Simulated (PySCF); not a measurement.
Computed XPS line lists of a few unrelated compounds.

Theory: delta-SCF UKS SCAN, pcX-2 on the ionised atom, pcseg-1 elsewhere, spin-free X2C (PySCF). Geometries: PBE0-D3(BJ)/def2-SVP; isolated species, one conformer each.

Line lists (1s up to Mg, 2p3/2 beyond, nothing for Al or Ge; areas count atoms within a level, one atom standing for each set equivalent by bonding):
1. C 1s: 291.08 eV; N 1s: 405.12 eV
2. C 1s: 289.98 (area 1), 290.30 (area 1), 290.37 (area 1), 290.38 (area 1), 290.39 (area 1), 290.54 (area 1) eV
3. C 1s: 284.95 (area 1), 285.33 (area 1), 286.20 (area 1) eV

Structures:
A. `N[CH2][GeH3]`
B. `CC[C@H](C=C)C`
C. `C=C[CH2][AlH3-]`

Which list belongs to which compound?

- 1 = A: no other candidate has this set of levels. C 1s: 291.08 sp3 carbon bound to nitrogen; N 1s: 405.12 primary amine nitrogen.
- 2 = B: no other candidate has these counts of sites. C 1s: 289.98 terminal =CH2 carbon, 290.30 alkene CH carbon, 290.37 chain CH2 carbon, 290.38 methyl carbon, 290.39 methyl carbon, 290.54 allylic carbon.
- 3 = C: no other candidate has these counts of sites. C 1s: 284.95 allylic carbon, 285.33 terminal =CH2 carbon, 286.20 alkene CH carbon.

1 of these hole states is spin-contaminated (⟨S²⟩ 0.88, against 0.75; counted from 0.85) and less certain.

Time and hardware: 3 timed runs behind this (inputs of 10 to 18 atoms) took 13 s to 2.4 min of wall time each, on one thread (processor not recorded).
